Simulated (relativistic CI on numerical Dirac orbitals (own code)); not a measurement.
Computed by Dirac-Coulomb-Breit CI, KLI orbitals optimised for each configuration, QED by a radiative potential, unscaled Slater integrals (own radial code, finite nucleus).

Configurations in the expansion (outside the closed core [Ne]): 3s²3p⁶3d², 3s²3p⁵3d³, 3s3p⁶3d³, 3s²3p⁶3d4s, 3s²3p⁶3d4p, 3s²3p⁶3d4d, 3s²3p⁵3d²4s, 3s²3p⁶3d4f, 3s²3p⁵3d²4p, 3s²3p⁶4s², 3s²3p⁵3d²4d, 3s²3p⁶4s4p, 3s3p⁶3d²4s, 3s²3p⁶3d5s, 3s²3p⁶3d5p, 3s²3p⁶4p4d, 3s3p⁶3d²4p, 3s²3p⁶3d5d, 3s²3p⁶3d5f, 3s²3p⁶3d5g, 3s²3p⁶3d6p, 3s²3p⁶3d6f, 3p⁶3d⁴, 3p⁵3d⁵, 3p⁵3d⁴4s, 3s²3p⁶4s4d, 3s²3p⁵4s²4d, 3s²3p⁶4p², 3s²3p⁵4s4p², 3p⁶3d³4s, 3p⁵3d³4s², 3s3p⁶3d4s², 3s3p⁶4s²4p, 3s3p⁶4s²4d. Double excitations out of closed p, d and f shells are left out; levels of such configurations are missing from the list, as are those of other unlisted configurations, and high levels can miss mixing partners. These lack a partner that the ground configuration has and come out too high: 3s²3p⁵3d²4p, 3s²3p⁵3d²4d.

At this charge energies of transitions that change n are usually good to better than 1 %, and those within a shell (Δn = 0) to a few per cent.

Outline of the computed level scheme of No LXXXIII. Lowest level of each configuration: 3s²3p⁶3d² ³F2 at 0.00 eV; 3s²3p⁵3d³ ³D°2 at 422.04 eV.

Some strong electric-dipole decays among the lowest 45 levels: 3s²3p⁵3d³ ³D°1 → 3s²3p⁶3d² ³P0 (5.5e+12 s⁻¹); 3s²3p⁵3d³ ³D°1 → 3s²3p⁶3d² ³F2 (5.1e+12 s⁻¹); 3s²3p⁵3d³ ³F°2 → 3s²3p⁶3d² ³F2 (4.9e+12 s⁻¹); 3s²3p⁵3d³ ³G°3 → 3s²3p⁶3d² ³F2 (4.9e+12 s⁻¹); 3s²3p⁵3d³ ³D°3 → 3s²3p⁶3d² ³F2 (8.2e+11 s⁻¹); 3s²3p⁵3d³ ³P°2 → 3s²3p⁶3d² ³F2 (7.4e+11 s⁻¹); 3s²3p⁵3d³ ³D°1 → 3s²3p⁶3d² ³F2 (5.9e+11 s⁻¹); 3s²3p⁵3d³ ³D°2 → 3s²3p⁶3d² ³P1 (3.1e+11 s⁻¹).

LS names give the leading component of a level, which can be under half, so a name can repeat, a term be missing and a line seem to break the LS rules.

Timing: the run behind this took 7.3 s of wall time on one thread of AMD EPYC 7R43 (Zen 3). The host was shared with other jobs.
